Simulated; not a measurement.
A set of 12 reactions (silylene loss), with CCSD(T)/CBS values in kJ/mol:

```csv
reaction,ΔE
`[SiH3][GeH]1[CH2][S]1` → `[CH2]1[S][GeH2]1` + `[SiH2]`,266.1
`[CH3][Sb]([CH3])[SiH3]` → `[CH3][SbH][CH3]` + `[SiH2]`,271.0
`BC([SiH3])B[SiH3]` → `BC(B)[SiH3]` + `[SiH2]`,220.8
`BN([SiH3])[SiH2]F` → `BN[SiH2]F` + `[SiH2]`,275.7
`[CH3][Al]([SiH3])[Br]` → `[CH3][AlH][Br]` + `[SiH2]`,245.2
`[F][In]([F])[SiH3]` → `[F][InH][F]` + `[SiH2]`,283.9
`BC(C)B[SiH3]` → `BC(B)C` + `[SiH2]`,221.0
`C=C(Br)N[SiH3]` → `C=C(N)Br` + `[SiH2]`,287.0
`C=CS[SiH3]` → `C=CS` + `[SiH2]`,291.0
`C=C(S)[SiH2][SiH3]` → `C=C([SiH3])S` + `[SiH2]`,239.3
`OB(Br)O[SiH3]` → `OB(O)Br` + `[SiH2]`,327.4
`F[C]1=[CH][GeH]1[SiH3]` → `F[C]1=[CH][GeH2]1` + `[SiH2]`,260.6
```

Program: an electronic-structure code. Geometries: PBE0-D4/def2-TZVP. ΔE: electronic, gas phase. CCSD(T)/CBS is the MP2 limit (def2-TZVPP, def2-QZVPP) plus CCSD(T) − MP2 in def2-TZVPP, frozen cores. This one scheme is used for every species. Functionals use def2-TZVPP. B3LYP here is the variant with VWN-RPA as its local correlation; programs differ in this. Elements past krypton have def2 core potentials. For Br, Ge, In, Sb outer-core shells are correlated without core-valence functions, which leaves a few kJ/mol of doubt a bond. Scalar relativity is left out up to krypton. One conformer a species, not always the lowest.

(1) Give the mean, mean absolute and largest difference (level minus CCSD(T)/CBS, kJ/mol) for: PBE-D4, r2SCAN-D4, PBE0-D4, B3LYP-D4, ωB97X-V, ωB97M-V, B2PLYP, B3LYP, MP2/def2-TZVPP, SCS-MP2/def2-TZVPP, CCSD(T)/def2-TZVPP, MP2/def2-QZVPP, SCS-MP2/def2-QZVPP, HF/CBS(def2). (Best estimate.)

The largest T1 diagnostic in the set is 0.017, for `[F][InH][F]` (customary mark 0.02).

CCSD(T)/CBS is a level of theory with its own doubt, and the functionals carry their triple-zeta basis error, so these figures describe this set and don't rank the functionals.

Answers

(1) The calculation gave: 
| level | mean | mean absolute | largest |
| --- | --- | --- | --- |
| PBE-D4 | 6.6 | 10.4 | 15.8 |
| r2SCAN-D4 | 20.2 | 20.2 | 24.2 |
| PBE0-D4 | 13.4 | 13.4 | 20.8 |
| B3LYP-D4 | -4.5 | 4.5 | -7.2 |
| ωB97X-V | 7.9 | 7.9 | 10.7 |
| ωB97M-V | -8.0 | 8.0 | -10.8 |
| B2PLYP | -7.1 | 7.1 | -11.2 |
| B3LYP | -18.7 | 18.7 | -24.8 |
| MP2/def2-TZVPP | 11.5 | 11.5 | 15.9 |
| SCS-MP2/def2-TZVPP | -1.6 | 4.1 | -5.8 |
| CCSD(T)/def2-TZVPP | -7.8 | 7.8 | -11.6 |
| MP2/def2-QZVPP | 16.1 | 16.1 | 20.6 |
| SCS-MP2/def2-QZVPP | 3.1 | 4.1 | 10.7 |
| HF/CBS(def2) | -24.8 | 24.8 | -37.2 |

Wall-clock times of runs on species here (3 to 15 atoms): PBE-D4/def2-TZVPP single point (25 runs), 0.3 to 5.5 s each on 2 to 4 threads; r2SCAN-D4/def2-TZVPP single point (25 runs), 0.55 to 11 s each on 2 to 4 threads; B97M-V/def2-TZVPP single point (17 runs), 0.65 to 20 s each on 2 to 4 threads; wB97M-V/def2-TZVPP single point (25 runs), 0.85 to 25 s each on 2 to 4 threads; PBE0-D4/def2-TZVP relaxation (25 runs), 1.3 s to 1.8 min each on 2 to 4 threads, plus one NVIDIA H100 GPU for one of the runs; PBE0-D4/def2-TZVP vibrational analysis (17 runs), 0.9 s to 6.4 min each on 2 to 4 threads, plus one NVIDIA H100 GPU for one of the runs. They ran on various AMD EPYC, Arm Neoverse and Intel Xeon processors (where recorded). Some hosts and some GPUs were shared, so the times are rough. The program was a development build.
